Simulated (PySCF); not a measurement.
## Correlation energy of At(3+) (astatine, charge +3)

[Xe] 4f14 5d10 6s2 6p2, high-spin 3P determinant. Calculation: PySCF 2.14, in ANO-RCC-VTZP (8s7p5d3f2g, 93 functions); the spin-free X2C one-electron Hamiltonian (Gaussian nucleus). Frozen: [Kr] 4d10 4f14; 22 electrons correlated.

| level | correlation energy (mhartree) |
| --- | --- |
| CCSD | -601.08 |
| (T) | -12.60 |
| CCSD(T) | -613.68 |

Diagnostics: T1 = 0.0046, D1 = 0.0222, largest double amplitude 0.053.

Spin-orbit coupling is strong in this species (close to jj coupling), so the high-spin LS determinant is a model state, not a physical level.

Cost of the coupled-cluster step: roughly 50 core-seconds, for 22 correlated electrons.

Iterations:

```
CC2 = 0
CCSD nocc = (np.int64(12), np.int64(10)), nmo = (63, 63)
frozen orbitals [[0, 1, 2, 3, 4, 5, 6, 7, 8, 9, 10, 11, 12, 13, 14, 15, 16, 17, 18, 19, 20, 21, 22, 23, 24, 25, 26, 27, 28, 29], [0, 1, 2, 3, 4, 5, 6, 7, 8, 9, 10, 11, 12, 13, 14, 15, 16, 17, 18, 19, 20, 21, 22, 23, 24, 25, 26, 27, 28, 29]]
max_cycle = 100
direct = 0
conv_tol = 1e-08
conv_tol_normt = 1e-06
diis_space = 8
diis_start_cycle = 0
Init t2, MP2 energy = -0.640253016059096
Init E_corr(UCCSD) = -0.640253016059134
cycle = 1  E_corr(UCCSD) = -0.588950216578576  dE = 0.0513027995  norm(t1,t2) = 0.051588
cycle = 2  E_corr(UCCSD) = -0.602058769310568  dE = -0.0131085527  norm(t1,t2) = 0.0103541
cycle = 3  E_corr(UCCSD) = -0.600704376685067  dE = 0.00135439263  norm(t1,t2) = 0.00281279
cycle = 4  E_corr(UCCSD) = -0.601086713247986  dE = -0.000382336563  norm(t1,t2) = 0.00091297
cycle = 5  E_corr(UCCSD) = -0.601086864277458  dE = -1.51029472e-07  norm(t1,t2) = 9.91799e-05
cycle = 6  E_corr(UCCSD) = -0.601079674999454  dE = 7.189278e-06  norm(t1,t2) = 2.0172e-05
cycle = 7  E_corr(UCCSD) = -0.601080448036359  dE = -7.73036905e-07  norm(t1,t2) = 3.25667e-06
cycle = 8  E_corr(UCCSD) = -0.601080502268113  dE = -5.42317535e-08  norm(t1,t2) = 4.53476e-07
cycle = 9  E_corr(UCCSD) = -0.601080476024841  dE = 2.62432714e-08  norm(t1,t2) = 1.1705e-07
cycle = 10  E_corr(UCCSD) = -0.601080475783855  dE = 2.4098612e-10  norm(t1,t2) = 1.95999e-08
UCCSD converged
E(UCCSD) = -22864.798260545  E_corr = -0.601080475783855
UCCSD(T) correction = -0.0125998523619363
```

Spin-orbit coupling is strong in this species, so the high-spin LS determinant is a model state.
